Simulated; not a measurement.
V(en)(acac)2 (C12H22N2O4V). Charge 0, multiplicity 4. Geometry PBE-D4/def2-SVP; atoms count from 1.

```xyz
41

V    -0.102   -0.024   -0.006
N    -1.394   -1.803    0.176
C    -2.783   -1.332    0.317
C    -3.027   -0.176   -0.654
N    -2.068    0.908   -0.375
H    -1.269   -2.399   -0.655
H    -1.090   -2.343    0.996
H    -3.542   -2.131    0.154
H    -2.898   -0.968    1.359
H    -2.836   -0.520   -1.692
H    -4.092    0.148   -0.598
H    -2.340    1.463    0.448
H    -1.979    1.551   -1.172
O     1.492   -1.162    0.308
C     2.097   -1.879   -0.578
C     3.274   -2.680   -0.066
C     1.739   -1.958   -1.948
C     0.704   -1.224   -2.578
C     0.476   -1.367   -4.068
O    -0.078   -0.393   -1.971
H     3.688   -3.372   -0.824
H     4.082   -1.989    0.262
H     2.974   -3.257    0.834
H     2.342   -2.621   -2.585
H     1.085   -2.174   -4.520
H     0.724   -0.411   -4.579
H    -0.598   -1.563   -4.273
O    -0.469    0.253    1.938
C    -0.254    1.341    2.604
C    -0.677    1.311    4.058
C     0.356    2.501    2.070
C     0.848    2.646    0.748
C     1.537    3.931    0.343
O     0.764    1.752   -0.179
H    -0.584    2.297    4.552
H    -1.726    0.957    4.144
H    -0.052    0.578    4.615
H     0.494    3.353    2.751
H     1.489    4.712    1.126
H     1.087    4.321   -0.594
H     2.605    3.725    0.113
```

Single mean-field runs in def2-TZVP are fitted with def2-universal-jkfit.

(1) Estimate the Mulliken populations of the heavy atoms from the PBE0/def2-TZVP orbitals of the program.

(2) Where does the spin sit?

(3) And the Mayer bond orders between heavy atoms (over 0.3)?

## Answers

(1) 
| atom | charge (e) | spin (α − β) | d electrons |
| --- | --- | --- | --- |
| V1 | 0.64 | 2.89 | 3.60 |
| N2 | -0.44 | -0.05 | – |
| C3 | -0.15 | 0.00 | – |
| C4 | -0.15 | 0.00 | – |
| N5 | -0.44 | -0.05 | – |
| O14 | -0.44 | -0.05 | – |
| C15 | 0.42 | 0.11 | – |
| C16 | -0.39 | -0.01 | – |
| C17 | -0.49 | -0.03 | – |
| C18 | 0.39 | 0.11 | – |
| C19 | -0.39 | -0.01 | – |
| O20 | -0.46 | -0.05 | – |
| O28 | -0.46 | -0.05 | – |
| C29 | 0.39 | 0.11 | – |
| C30 | -0.39 | -0.01 | – |
| C31 | -0.49 | -0.03 | – |
| C32 | 0.42 | 0.11 | – |
| C33 | -0.39 | -0.01 | – |
| O34 | -0.44 | -0.05 | – |
Mulliken values depend strongly on the basis.

(2) Summed by element: V 2.89, N -0.09, C 0.33, H 0.07, O -0.20, of 3 unpaired in all. Largest on single atoms: V1 2.89, C15 0.11, C18 0.11.

(3) V1–N2 0.31 (2.21 Å); V1–N5 0.31 (2.21 Å); V1–O14 0.56 (1.98 Å); V1–O20 0.49 (2.00 Å); V1–O28 0.49 (2.00 Å); V1–O34 0.56 (1.98 Å); N2–C3 0.99 (1.47 Å); C3–C4 1.01 (1.53 Å); C4–N5 0.99 (1.47 Å); O14–C15 1.36 (1.29 Å); C15–C16 0.98 (1.51 Å); C15–C17 1.36 (1.42 Å); C17–C18 1.38 (1.42 Å); C18–C19 0.97 (1.51 Å); C18–O20 1.39 (1.29 Å); O28–C29 1.39 (1.29 Å); C29–C30 0.97 (1.51 Å); C29–C31 1.38 (1.42 Å); C31–C32 1.36 (1.42 Å); C32–C33 0.98 (1.51 Å); C32–O34 1.36 (1.29 Å).
